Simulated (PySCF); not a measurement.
Two-component Hartree-Fock for Db⁷⁶⁺ (dubnium, charge +76)

Start: [Ar] 3d10 4s1; 4s1/2 filled at m_j = +1/2. Calculated with PySCF 2.14 in an uncontracted even-tempered set (15 s from 17 bohr⁻², ratio 2.8; 14 p from 22 bohr⁻², ratio 2.8; 8 d from 39 bohr⁻², ratio 2.8; 4 f from 84 bohr⁻², ratio 3): generalised Hartree-Fock with the X2C-1e Hamiltonian and a Gaussian nucleus; one run each with spin-orbit coupling (SO) switched off, then screened by Boettger's factors.

```csv
spinor shell,electrons,"ε, spin-free (eV)","ε, screened SO (eV)",weight of nominal j (screened SO),"rms radius, screened SO (bohr)"
1s1/2,2,-167461.2,-167280.4,1.000,0.0122
2s1/2,2,-37561.5,-37506.7,1.000,0.0499
2p1/2,2,-30738.9,-36526.7,1.000,0.0411
2p3/2,4,-30738.9,-28931.1,1.000,0.0525
3s1/2,2,-13641.2,-13626.1,1.000,0.127
3p1/2,2,-11755.0,-13196.4,1.000,0.119
3p3/2,4,-11755.0,-11287.7,1.000,0.139
3d3/2,4,-10456.8,-10671.5,1.000,0.119
3d5/2,6,-10456.8,-10312.0,1.000,0.124
4s1/2,1,-6723.2,-6719.7,1.000,0.260
```

| quantity | spin-free | screened SO |
| --- | --- | --- |
| E (hartree) | -33681.87082 | -33892.64435 |
| M_J | 1/2 | 1/2 |
| ⟨J²⟩ | 0.750 | 0.750 |
| ⟨L²⟩ | 0.000 | 0.330 |
| ⟨S²⟩ | 0.750 | 1.080 |

Each row is a mean over spinors that exchange with the open shell spreads, by up to 11.712 eV (1s1/2).

Breit and QED terms are absent; they matter most for the inner s and p1/2 levels.

Densities and radii are taken from the X2C orbitals without a picture-change correction, which distorts them close to the nucleus.

Without spin-orbit coupling the j labels of p, d and f shells carry no meaning; the spin-free column gives the mean over the occupied spinors of each nl shell.
